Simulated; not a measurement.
Calculated with an electronic-structure code (gas phase, PBE0-D4/def2-TZVP geometries, no zero-point term in ΔE). CCSD(T)/CBS is the MP2 limit (def2-TZVPP, def2-QZVPP) plus CCSD(T) − MP2 in def2-TZVPP, frozen cores. DFT in def2-TZVPP. For Ge outer-core shells are correlated without core-valence functions, which leaves a few kJ/mol of doubt a bond. Scalar relativity is left out up to krypton. Each species was taken in one conformer, which may not be the lowest.

Reaction (redistribution): `CO[CH2][AlH][F]` + `[OH][GeH]([F])[SiH3]` → `CO[CH2][AlH][SiH3]` + `[OH][GeH]([F])[F]`

Q: Is it downhill or uphill in electronic energy at CCSD(T)/CBS, and by how much? (Estimate.)

A: The calculation gave: Uphill: ΔE = +125.0 kJ/mol.

Q: What do these levels give: r2SCAN-D4, PBE0, HF/def2-TZVPP, SCS-MP2/def2-QZVPP, HF/CBS(def2), CCSD/CBS(def2)? (An estimate is asked.)

A: the program gave: r2SCAN-D4 118.3, PBE0 116.5, HF/def2-TZVPP 116.3, SCS-MP2/def2-QZVPP 125.6, HF/CBS(def2) 117.0, CCSD/CBS(def2) 126.3 kJ/mol.

Largest T1 diagnostic among the species: 0.013.

Wall times of runs on species here: CCSD(T)/def2-TZVPP single point (4 runs), 2.1 s to 18 min each. They ran on 2 to 4 threads of various AMD EPYC and Arm Neoverse processors, plus one NVIDIA H100 GPU for one of the runs. Shared hosts and GPUs; development build.
